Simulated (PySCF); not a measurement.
Finite-field polarisability of Pt⁺ (platinum, charge +1)

[Xe] 4f14 5d9, 2D determinant. All numbers are calculated (PySCF 2.14, scalar relativity through the core potential, in aug-cc-pVDZ-PP with ECP60MDF (5s5p4d2f, 54 functions)). Frozen: 5s2 5p6. Energy changes in a uniform field (μhartree):

```json
{"axis": "x", "F (au)": "0.0039", "HF": "-100.031", "MP2": "-102.707", "CCSD": "-103.472", "CCSD(T)": "-104.882"}
{"axis": "x", "F (au)": "0.0078", "HF": "-400.378", "MP2": "-411.027", "CCSD": "-414.122", "CCSD(T)": "-419.766"}
{"axis": "z", "F (au)": "0.0038", "HF": "-100.001", "MP2": "-102.611", "CCSD": "-101.833", "CCSD(T)": "-102.757"}
{"axis": "z", "F (au)": "0.0076", "HF": "-400.323", "MP2": "-410.725", "CCSD": "-407.622", "CCSD(T)": "-411.310"}
```

By symmetry the remaining axis equals x.

Derive α along x at CCSD(T) from the two fields.

With ΔE = −αF²/2 − γF⁴/24, α = −(16 ΔE(F) − ΔE(2F))/(6F²) = 13.79 bohr³.

And the mean polarisability at each level?

The components xx, yy, zz at CCSD(T) are 13.79, 13.79, 14.23, the third axis being equal by symmetry to one of the two computed. Means: HF 13.38, MP2 13.74, CCSD 13.77, CCSD(T) 13.94 bohr³.

Spin-orbit coupling, absent here, splits the open shell strongly.

A double-zeta set is small for polarisabilities.
